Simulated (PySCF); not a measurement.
Compound: ZrF4(dth), C4H10F4S2Zr (singlet state).
SMILES: `C[S]1CC[S](C)->[Zr]<-1([F])([F])([F])[F]`

The closed-shell ground state was solved at several levels (PySCF, density fitting, gas phase). Isolated species at its PBE0-D3(BJ)/def2-SVP geometry, gas phase. Atoms past krypton carry effective core potentials; spin–orbit coupling is left out.

```json
{"level": "CAM-B3LYP/def2-SVPD", "basis functions": "340", "HOMO (eV)": "-9.25", "LUMO (eV)": "0.23", "gap (eV)": "9.48", "dipole (D)": "7.48"}
{"level": "PBE0/pcSseg-1 (def2-TZVP on Zr)", "basis functions": "274", "HOMO (eV)": "-7.97", "LUMO (eV)": "-0.83", "gap (eV)": "7.14", "dipole (D)": "7.50"}
```

Task: Estimate the row for KT2/pcSseg-1 (def2-TZVP on Zr), a basis of 274 functions; the other rows only guide the guess.

Result: HOMO -6.76 eV, LUMO -1.85 eV, gap 4.91 eV, dipole 7.26 D.

Task: Over all these levels, which gives the widest orbital gap and which the narrowest?

Result: CAM-B3LYP/def2-SVPD (range-separated hybrid) has the widest, 9.48 eV, and KT2/pcSseg-1 (def2-TZVP on Zr) (GGA) the narrowest, 4.91 eV. Functional and basis both differ between the two, so the spread mixes both effects.

Task: How far do the dipole and the HOMO energy spread over the levels?

Result: The dipole runs from 7.26 to 7.50 D (mean 7.41 D) and the HOMO from -9.25 to -6.76 eV.

Wall-clock times with 21 atoms in the input: KT2/pcSseg-1 Zr:def2-TZVP NMR shielding, 44 s; PBE0/pcSseg-1 Zr:def2-TZVP NMR shielding, 50 s; TDDFT CAM-B3LYP/def2-SVPD, 1.7 min. They ran on 2 threads of Intel Xeon 6975P-C. The times give a sense of scale, and aren't a controlled comparison. The hosts were shared with other jobs.
